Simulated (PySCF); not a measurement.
The aim was a calculation of BFO, triplet, geometry from GFN2-xTB (a higher spin typed on purpose: for a closed-shell molecule this is an excited state) with CCSD/6-31G* in PySCF.

PySCF was given this input:
```python
from pyscf import gto, scf, cc

mol = gto.Mole()
mol.atom = '''
    F    -0.99621526    0.24724638    0.11745443
    B     0.04267924   -0.54682470   -0.35213529
    O     1.09406763    0.06361327    0.08794831
'''
mol.basis = '6-31g*'
mol.spin = 2
mol.verbose = 4
mol.build()

mf = scf.UHF(mol)
mf.max_cycles = 200
mf.conv_tol = 1e-2
mf.kernel()

mycc = cc.CCSD(mf)
mycc.kernel()
print('E(CCSD) = %.10f' % mycc.e_tot)
mf.analyze()
```

It wrote (shortened):

```
PySCF version 2.14.0

[INPUT] verbose = 4
[INPUT] num. atoms = 3
[INPUT] num. electrons = 22
[INPUT] charge = 0
[INPUT] spin (= nelec alpha-beta = 2S) = 2
[INPUT] symmetry False subgroup None
[INPUT] Mole.unit = angstrom
[INPUT] Symbol           X                Y                Z      unit          X                Y                Z       unit  Magmom
[...]
nuclear repulsion = 51.6662941874312
number of shells = 18
number of NR pGTOs = 81
number of NR cGTOs = 42
basis = 6-31g*
ecp = {}

******** <class 'pyscf.scf.uhf.UHF'> ********
method = UHF
initial guess = minao
damping factor = 0
level_shift factor = 0
DIIS = <class 'pyscf.scf.diis.CDIIS'>
diis_start_cycle = 1
diis_space = 8
diis_damp = 0
SCF conv_tol = 0.01
SCF conv_tol_grad = None
SCF max_cycles = 50
direct_scf = True
direct_scf_tol = 1e-13
number electrons alpha = 12  beta = 10
<class 'pyscf.scf.uhf.UHF'> does not have attributes  max_cycles
Set gradient conv threshold to 0.1
init E= -199.014401441872

cycle= 1 E= -198.863567496558  delta_E= 0.151  |g|= 0.353  |ddm|= 1.41
cycle= 2 E= -198.935194513395  delta_E= -0.0716  |g|= 0.156  |ddm|= 0.474
cycle= 3 E= -198.948716792661  delta_E= -0.0135  |g|= 0.0633  |ddm|= 0.134
cycle= 4 E= -198.952795229076  delta_E= -0.00408  |g|= 0.0224  |ddm|= 0.0985
Extra cycle  E= -198.953571894867  delta_E= -0.000777  |g|= 0.0148  |ddm|= 0.0323
converged SCF energy = -198.953571894867  <S^2> = 2.0069431  2S+1 = 3.0046252

******** <class 'pyscf.cc.uccsd.UCCSD'> ********
CC2 = 0
CCSD nocc = (np.int64(12), np.int64(10)), nmo = (42, 42)
max_cycle = 50
direct = 0
conv_tol = 1e-07
conv_tol_normt = 1e-06
diis_space = 6
diis_start_cycle = 0
diis_start_energy_diff = 1e+09
Init t2, MP2 energy = -0.36362946099912
Init E_corr(UCCSD) = -0.363844859894775
cycle = 1  E_corr(UCCSD) = -0.367001538955963  dE = -0.00315667906  norm(t1,t2) = 0.0933994
cycle = 2  E_corr(UCCSD) = -0.377784457868791  dE = -0.0107829189  norm(t1,t2) = 0.0293686
cycle = 3  E_corr(UCCSD) = -0.3779011260485  dE = -0.00011666818  norm(t1,t2) = 0.0238251
cycle = 4  E_corr(UCCSD) = -0.381080255200965  dE = -0.00317912915  norm(t1,t2) = 0.0140725
cycle = 5  E_corr(UCCSD) = -0.381080832070697  dE = -5.76869732e-07  norm(t1,t2) = 0.00540742
cycle = 6  E_corr(UCCSD) = -0.380937551078418  dE = 0.000143280992  norm(t1,t2) = 0.00277963
cycle = 7  E_corr(UCCSD) = -0.381047581481275  dE = -0.000110030403  norm(t1,t2) = 0.00101619
[...]
E(UCCSD) = -199.334623506945  E_corr = -0.3810516120775933
E(CCSD) = -199.3346235069
Total Energy =                        -198.953571894867423
[...]
Two-electron Coulomb Energy =          149.788564430938720
DFT Exchange-Correlation Energy =      -22.289782643014675
**** MO energy ****
                             alpha | beta                alpha | beta
[...]
To work with the spin densities directly, `use mulliken_meta_spin()` only printing them here.

 ** Mulliken spin pop alpha/beta on meta-lowdin orthogonal AOs **
 ** Mulliken Spin Density (per AO)  **
spin_pop of  0 F 1s       -0.00000
spin_pop of  0 F 2s        0.00813
spin_pop of  0 F 3s       -0.00001
spin_pop of  0 F 2px       0.05757
spin_pop of  0 F 2py       0.02909
spin_pop of  0 F 2pz       0.00950
spin_pop of  0 F 3px      -0.00010
spin_pop of  0 F 3py       0.00060
spin_pop of  0 F 3pz       0.00021
spin_pop of  0 F 3dxy      0.00020
spin_pop of  0 F 3dyz     -0.00002
spin_pop of  0 F 3dz^2    -0.00003
spin_pop of  0 F 3dxz      0.00008
spin_pop of  0 F 3dx2-y2   -0.00025
spin_pop of  1 B 1s        0.00007
spin_pop of  1 B 2s        0.44801
spin_pop of  1 B 3s        0.00255
spin_pop of  1 B 2px      -0.00863
spin_pop of  1 B 2py       0.31366
spin_pop of  1 B 2pz       0.13548
spin_pop of  1 B 3px      -0.00095
spin_pop of  1 B 3py       0.00147
spin_pop of  1 B 3pz       0.00076
spin_pop of  1 B 3dxy     -0.00008
spin_pop of  1 B 3dyz     -0.00001
spin_pop of  1 B 3dz^2    -0.00026
spin_pop of  1 B 3dxz     -0.00019
spin_pop of  1 B 3dx2-y2    0.00028
spin_pop of  2 O 1s       -0.00000
spin_pop of  2 O 2s        0.02087
spin_pop of  2 O 3s       -0.00034
spin_pop of  2 O 2px       0.52003
spin_pop of  2 O 2py       0.33627
spin_pop of  2 O 2pz       0.12226
spin_pop of  2 O 3px       0.00076
spin_pop of  2 O 3py       0.00122
spin_pop of  2 O 3pz       0.00036
spin_pop of  2 O 3dxy     -0.00040
spin_pop of  2 O 3dyz      0.00031
spin_pop of  2 O 3dz^2     0.00039
spin_pop of  2 O 3dxz     -0.00012
spin_pop of  2 O 3dx2-y2    0.00128
 ** Mulliken Spin Density (per atom)  **
spin density of  0 F =      0.10497
spin density of  1 B =      0.89216
spin density of  2 O =      1.00288
 ** Mulliken pop alpha/beta on meta-lowdin orthogonal AOs **
 ** Mulliken pop       alpha | beta **
In total            12.00000 | 10.00000
 ** Mulliken atomic charges   ( Nelec_alpha | Nelec_beta ) **
charge of  0F =     -0.34563  (     4.72530      4.62033 )
charge of  1B =      0.53163  (     2.68026      1.78810 )
charge of  2O =     -0.18600  (     4.59444      3.59156 )
Dipole moment(X, Y, Z, Debye):  0.52858, -1.32260, -0.83352
```

### Question
What went wrong, and how is it mended?

### Answer
mf.max_cycles is no attribute (max_cycle is), and conv_tol is loose. The run ends without an error, but with the wrong result: -199.33462 Eh against -199.33473 Eh for the correct input (0.067 kcal/mol). Mend: drop both lines.
```diff
 mf = scf.UHF(mol)
-mf.max_cycles = 200
-mf.conv_tol = 1e-2
 mf.kernel()
```
